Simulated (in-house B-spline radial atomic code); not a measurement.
# RPA and G0W0 on r2SCAN: Mt³⁺

Configuration [Rn] 5f14 6d5 7s1, highest spin, mean-field start r2SCAN. Computed with an all-electron radial atomic-structure program (B-spline basis): all electrons, scalar-relativistic (spin-free one-electron X2C), finite nucleus, each spin shell either full or empty, empty states to l = 9 with an (l + 1/2)⁻⁴ tail; G0W0 by contour deformation at full frequency.

The configuration is carried over from the isoelectronic series.

Without the two-electron picture change, the correlation of inner shells comes somewhat too large for so heavy an element.

RPA overbinds a lone outer s electron by self-correlation, and G0W0 tends to as well.

Command:
```bash
python run_gw.py task.json out
```
Settings (radii: box in bohr, nucleus in fm):
```
Z                        109
electrons                106
configuration            [Rn] 5f14 6d5 7s1
hamiltonian              x2c
method                   r2scan
lmax                     9
rms_radius               6.01962
spin_polarised           True
box_radius               14.14
intervals                67
ion_configuration        [Rn] 5f14 6d5
```

Time taken, with all properties: 20 s on 1 thread of Arm Neoverse V1 (shared host).

Energies (hartree):

```tsv
term	value
mean-field total	-43681.68875
Hartree-Fock functional on these orbitals	-43669.17077
direct second order	-11.601
second-order exchange	2.8021
SOSEX correction	2.6565
```

Q: What is the RPA correlation energy, and what remains with SOSEX?

A: RPA gives -10.243 hartree (-2.63 eV per electron); RPA + SOSEX gives -7.5864, and the second-order doubles -8.7992 hartree (no singles). SOSEX takes back 26 % of the RPA value.

Quasi-particle levels (eV):

| level | occupied | mean field | Σx - vxc | Σc | QP weight | G0W0 |
| --- | --- | --- | --- | --- | --- | --- |
| 7s up | yes | -36.35 | -3.40 | ? | ? | ? |
| 6d up | yes | -37.75 | -5.68 | -0.32 | 0.944 | -43.74 |
| 5f down | yes | -82.57 | -13.08 | 3.83 | 0.882 | -91.83 |
| 6p down | yes | -83.05 | -7.85 | 0.45 | 0.913 | -90.45 |
| 6d down | no | -31.97 | 7.42 | -3.44 | 0.945 | -27.984 |

G0W0 = mean field + (Σx - vxc) + Σc, with Σc (partial-wave tail included) taken at the quasi-particle energy. Only the outer levels were computed.

Q: Where does G0W0 put 7s up?

A: At -41.20 eV, with Σc = -1.46 eV and a quasi-particle weight of 0.961.

Q: What does it cost to remove one electron (to [Rn] 5f14 6d5) by differences of total energies, each species on its own start (correlation terms add to the Hartree-Fock functional)?

A: r2SCAN 40.68 eV, Hartree-Fock functional 39.24 eV, + RPA 40.83 eV, + RPA + SOSEX 40.34 eV, + second order 41.48 eV.
